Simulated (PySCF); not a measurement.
Spectrum to structure. Computed with TDDFT B3LYP/def2-SVPD, vertical, gas phase, core orbitals frozen in the response in PySCF. Geometries: PBE0-D3(BJ)/def2-SVP, one conformer each.

| state | λ (nm) | f |
| --- | --- | --- |
| S1 | 220.7 | 0.035 |
| S2 | 200.6 | 0.310 |
| S3 | 194.5 | 0.010 |
| S4 | 186.0 | 0.0035 |
| S5 | 185.0 | 0.228 |
| S6 | 179.9 | 0.0001 |
| S7 | 173.2 | 0.0011 |
| S8 | 172.6 | 0.031 |
| S9 | 169.5 | 0.0072 |
| S10 | 168.9 | 0.069 |

Triplets computed (Tamm–Dancoff): 4.00, 4.38, 5.57, 6.30 eV.

**Question.** Which structure fits? All have the formula C5H9BO2.
A. `C=CC[C@@H]1COBO1`
B. `C(C)C1=CC=[O+][BH2-]O1`
C. `C=C(C)C(=C)B(O)O`
D. `C=C=CB(OC)OC`
E. `C=CC/C=C/B(O)O`

**Answer.** E. Its S1 lies at 5.62 eV; the nearest of the others has S1 at 5.30 eV. S1 is HOMO→LUMO (68%), HOMO-1→LUMO (28%). Löwdin shares by element: HOMO carbon 82% or more (atoms not listed hold the other 19%); LUMO carbon 50% or more, boron 13%, oxygen 6% or more (atoms not listed hold the other 31%). At the same level the other candidates give, for their lowest levels:
- `C=C=CB(OC)OC`: 248 nm (f 0.000); 201 nm (f 0.013); 200 nm (f 0.201); 191 nm (f 0.124); 187 nm (f 0.015); T1 4.22 eV; HOMO -7.19, LUMO -0.81 eV
- `CCC1=CC=[O+][BH2-]O1`: 337 nm (f 0.032); 249 nm (f 0.001); 229 nm (f 0.161); 203 nm (f 0.013); 198 nm (f 0.075); T1 2.83 eV; HOMO -6.82, LUMO -2.32 eV
- `C=C(C)C(=C)B(O)O`: 234 nm (f 0.348); 218 nm (f 0.010); 201 nm (f 0.038); 200 nm (f 0.078); 192 nm (f 0.008); T1 3.13 eV; HOMO -6.56, LUMO -1.27 eV
- `C=CC[C@@H]1COBO1`: 185 nm (f 0.114); 179 nm (f 0.007); 173 nm (f 0.048); 170 nm (f 0.041); 167 nm (f 0.227); T1 4.39 eV; HOMO -7.51, LUMO -0.40 eV

Cost: 5 timed runs behind this (TDDFT B3LYP/def2-SVPD; inputs of 17 atoms) needed 1.9 to 8.1 min of wall time each (median 4.4 min), on one thread of Arm Neoverse N1 or Arm Neoverse V2. The hosts were shared with other jobs.
